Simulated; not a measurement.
Species: Pa LXII. Configuration: [Ar] 3d10 4s2.

Calculated with a radial shooting solver on a logarithmic mesh with Libxc functionals: Dirac Kohn-Sham, PBE, spin-unpolarised, spherical densities, point nucleus.

Energy parts (eV):
part                       energy
total                  -656653.78
kinetic                 817122.66
electron-nucleus      -1569632.98
Hartree                 104654.39
exchange-correlation     -8797.85

Orbitals (lengths in bohr, moments of r in powers of bohr; <r^-3> diverges for s and p1/2):
| orbital | occ. | eigenvalue (eV) | <r^-3> | <r> | <r^4> |
|---|---|---|---|---|---|
| 1s1/2 | 2 | -116571.1 | - | 0.01386 | 2.069e-07 |
| 2s1/2 | 2 | -24675.88 | - | 0.05731 | 0.00002796 |
| 2p1/2 | 2 | -23934.46 | - | 0.04648 | 0.00001604 |
| 2p3/2 | 4 | -20287.60 | 34160 | 0.05651 | 0.00002966 |
| 3s1/2 | 2 | -8773.487 | - | 0.1467 | 0.0009201 |
| 3p1/2 | 2 | -8449.041 | - | 0.1377 | 0.0007745 |
| 3p3/2 | 4 | -7572.638 | 8886 | 0.1545 | 0.001179 |
| 3d3/2 | 4 | -7079.104 | 1585 | 0.1328 | 0.0007258 |
| 3d5/2 | 6 | -6896.858 | 1230 | 0.1378 | 0.0008182 |
| 4s1/2 | 2 | -4355.472 | - | 0.2893 | 0.01238 |

The highest occupied level is 4s1/2 at -4355.5 eV. Summed over all electrons, <r^2> = 0.6374 bohr^2, which gives a Langevin (diamagnetic) susceptibility term of -0.505 x 10^-6 cm^3/mol.

The calculation behind this took 0.09 s of wall time on one thread (processor not recorded).
